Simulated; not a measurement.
Problem. Coulomb parameter of the 3d shell of the copper ion Cu3+ in the model configuration [Ar] 3d7 4s1, as a second difference U = [E(n + 0.25) + E(n - 0.25) - 2 E(n)] / (0.25)^2 with all orbitals relaxed. "Bare": the charge of the atom changes with n. "Screened": the 4s shell takes up the change at fixed total charge, which measures U(3d,3d) + U(4s,4s) - 2 U(3d,4s). All-electron calculation, scalar-relativistic Kohn-Sham, LDA (Slater exchange, Perdew-Wang correlation), spin-unpolarised, spherical densities, point nucleus. Program: a radial shooting solver on a logarithmic mesh with Libxc functionals. Estimate both.

Solution. U(bare) = 21.928 eV, U(screened by 4s) = 5.714 eV, against the Slater integral F0(3d,3d) = 30.732 eV with frozen orbitals.

Timing: 5 timed runs behind this took 0.06 to 0.07 s of wall time each (median 0.06 s), on one thread (processor not recorded).
